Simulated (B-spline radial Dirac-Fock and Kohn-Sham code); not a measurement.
**Diagram lines of Ac⁵⁰⁺**

System: Ac⁵⁰⁺, configuration [Kr] 4d3.

Input file task.json (cfg lists n, l and occupation; rrms is the nuclear radius in fm):

```json
{"items": [{
  "Z": 89,
  "q": 50,
  "cfg": [[1, 0, 2], [2, 0, 2], [2, 1, 6], [3, 0, 2], [3, 1, 6], [3, 2, 10], [4, 0, 2], [4, 1, 6], [4, 2, 3]],
  "A": 227,
  "rrms": 5.6697,
  "do": ["binding"]
}]}
```

Launch: `python xray_run.py task.json out`

These are calculated numbers from a radial atomic solver; the model is ΔSCF Dirac-Fock with Breit, self-energy and vacuum polarisation, finite nucleus, configuration average. A line energy is the difference of two single-hole energies; the list is a selection of electric-dipole transitions between resolved j subshells. No correlation.

```csv
line,energy (eV),wavelength (Å)
Kβ2',106305.3,0.11663
Kβ2'',106058.9,0.11690
Kβ1,102946.3,0.12044
Kβ3,102182.3,0.12134
Kα1,90888.9,0.13641
Kα2,87673.5,0.14142
Lγ3,19398.2,0.63915
Lγ2,19151.8,0.64738
Lγ5,18226.6,0.68024
Lβ3,16039.2,0.77301
Lβ1,15799.9,0.78471
Lβ4,15275.2,0.81167
Lβ6,15011.2,0.82595
Lη,14170.9,0.87492
Lα1,12740.8,0.97313
Lα2,12584.5,0.98521
Lℓ,10955.5,1.1317
M1-N3,4460.9,2.7794
M1-N2,4214.4,2.9419
M2-N1,3717.8,3.3349
```
